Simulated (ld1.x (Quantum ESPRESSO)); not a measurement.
Wu–Cohen TM dataset for antimony, scalar-relativistic all-electron reference.

antimony (Sb), norm-conserving Troullier–Martins (Kleinman–Bylander form), made with ld1.x (Quantum ESPRESSO) 7.5 (Wu–Cohen, scalar-relativistic). Core [Kr] 4d10, reference 5s1.5 5p3.5. Waves: 5s (bound): rc 0.90 bohr; 5p (bound): rc 2.40 bohr. Local part: the p channel. Core correction: Bessel-smoothed model core, default radius (core density twice the valence density).

All-electron outer shells of the reference configuration (Wu–Cohen, scalar-relativistic, ld1.x):

```tsv
shell	level (eV)	outermost node (bohr)	outermost maximum (bohr)
4p	-102.40	0.39	0.76
4d	-34.14	0.38	0.84
5s	-13.30	0.95	1.88
5p	-5.14	1.04	2.32
```

Task: Does this generation succeed?

Result: No. ld1.x (Quantum ESPRESSO) 7.5 stopped with "run_pseudo: Errors in PS-KS equation": the pseudo-atom solver did not find the valence states with the expected number of nodes, which is the usual sign of a ghost state. The 5s radius of 0.90 bohr lies inside the outermost node of the all-electron wave at 0.95 bohr. Before that it printed "Warning: n=1, l=0 expected 0 nodes, found 1".

Time and hardware: the run behind this lasted 1.4 s of wall time on one thread (processor not recorded).
